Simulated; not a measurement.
C₇H₇O (SMILES COc1cc[c]cc1), doublet, geometry from GFN2-xTB. Base run: CAM-B3LYP/def2-SV(P).

Geometry (Å):
```xyz
15

C     -2.5599    -0.0633    -0.9060
O     -1.3325    -0.7452    -0.9783
C     -0.2705    -0.2546    -0.2721
C      0.9137    -0.9846    -0.3932
C      2.0572    -0.5792     0.2799
C      1.9683     0.5453     1.0500
C      0.8405     1.2914     1.2014
C     -0.3099     0.8839     0.5246
H     -3.2462    -0.6259    -1.5371
H     -2.9485    -0.0397     0.1176
H     -2.4760     0.9599    -1.2873
H      0.9186    -1.8646    -1.0176
H      2.9729    -1.1425     0.1870
H      0.8137     2.1749     1.8210
H     -1.2118     1.4658     0.6353
```
Charge 0, spin multiplicity 2.
Orbitals are unrestricted.
All else is at the program's defaults.
Base energy -345.62872 Eh.

Variants of this job, named by their change:

```json
[
 {"change": "base", "ΔE vs base (kcal/mol)": "0.000"},
 {"change": "fitting.mean_field = cc-pVTZ-JKFIT", "ΔE vs base (kcal/mol)": "-0.059"},
 {"change": "lower_state_search = off", "ΔE vs base (kcal/mol)": "0.000"},
 {"change": "accuracy = high", "ΔE vs base (kcal/mol)": "0.006"},
 {"change": "point_charge = charge:-1.0 position_ang:-5.816, -3.2116, -0.2696", "ΔE vs base (kcal/mol)": "-3.34"},
 {"change": "forces = on", "ΔE vs base (kcal/mol)": "0.000"},
 {"change": "point_charge = charge:1.0 position_ang:-4.3547, -4.8991, -0.533", "ΔE vs base (kcal/mol)": "-1.07"},
 {"change": "final_grid = 4, 8, 17", "ΔE vs base (kcal/mol)": "0.301"},
 {"change": "lower_state_search = light", "ΔE vs base (kcal/mol)": "0.000"},
 {"change": "lower_state_search = full", "ΔE vs base (kcal/mol)": "0.000"},
 {"change": "final_grid = 10, 20, 41", "ΔE vs base (kcal/mol)": "0.000"}
]
```
